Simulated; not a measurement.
Reactions of CH$_{7}$FGeSi, SMILES `C[SiH](F)[GeH3]`.

Computed with an electronic-structure code on PBE0-D4/def2-TZVP structures; ΔE is electronic, products minus reactants. CCSD(T)/CBS adds triple-zeta CCSD(T) − MP2 to the extrapolated MP2 energy (def2 sets, frozen cores). This one scheme is used for every species. Functionals use def2-TZVPP. For Ge outer-core shells are correlated without core-valence functions, which leaves a few kJ/mol of doubt a bond. Scalar relativity is left out up to krypton. Each species was taken in one conformer, which may not be the lowest.

| reaction | CCSD/CBS(def2) (kcal/mol) | ωB97X-V (kcal/mol) | ωB97M-V (kcal/mol) | PBE-D4 (kcal/mol) | CCSD(T)/CBS(def2) (kcal/mol) |
| --- | --- | --- | --- | --- | --- |
| `C[SiH](F)[GeH3]` + `C=C(N)O` → `C=C(N)[O][GeH3]` + `C[SiH2]F` | -3.1 | -3.2 | -3.0 | 1.1 | -3.2 |
| `C[SiH](F)[GeH3]` + `NCS` → `SC[NH][GeH3]` + `C[SiH2]F` | -0.4 | -0.4 | -0.3 | 2.3 | -0.6 |
| `C[SiH](F)[GeH3]` + `O[SiH2]S` → `O[SiH2][S][GeH3]` + `C[SiH2]F` | -9.1 | -8.9 | -9.2 | -6.7 | -9.2 |
| `C[SiH](F)[GeH3]` + `[CH3][AlH][SH]` → `[CH3][AlH][S][GeH3]` + `C[SiH2]F` | -9.5 | -9.3 | -9.5 | -7.0 | -9.7 |
| `C[SiH](F)[GeH3]` + `[SiH3]S` → `[SiH3][S][GeH3]` + `C[SiH2]F` | -10.1 | -9.7 | -10.0 | -7.7 | -10.1 |
| `C[SiH](F)[GeH3]` + CH₃OH → `CO[SiH](C)[GeH3]` + H–F | 9.3 | 10.1 | 9.8 | 9.2 | 8.6 |
| `C[SiH](F)[GeH3]` + `C[SiH]([SiH3])[SiH3]` → `C[SiH](C)[GeH3]` + `F[SiH]([SiH3])[SiH3]` | 3.6 | 3.7 | 3.9 | 3.8 | 3.7 |
| `C[SiH](F)[GeH3]` + `N[SiH](O)O` → `C[SiH](F)N[SiH](O)O` + GeH₄ | -17.8 | -18.2 | -19.0 | -14.5 | -17.8 |
| `C[SiH](F)[GeH3]` + `CCO` → `CCO[SiH](C)F` + GeH₄ | -26.6 | -26.4 | -27.0 | -21.6 | -26.2 |
| `C[SiH](F)[GeH3]` + `C[S][Zn][SH]` → `C[S][Zn][S]C` + `F[SiH2][GeH3]` | 18.7 | 18.3 | 19.1 | 17.8 | 18.5 |

Largest T1 diagnostic: 0.014, for `C[S][Zn][SH]`.

Wall times of runs on species here (2 to 15 atoms): PBE-D4/def2-TZVPP single point (26 runs), 0.2 to 13 s each on 2 to 8 threads, plus one NVIDIA H100 GPU for 4 of the runs; PBE0-D4/def2-TZVP vibrational analysis (20 runs), 1.2 s to 3.7 min each on 2 to 8 threads, plus one NVIDIA H100 GPU for one of the runs. They ran on various AMD EPYC, Arm Neoverse and Intel Xeon processors (where recorded). Some hosts and some GPUs were shared with other jobs. The program was a development build.
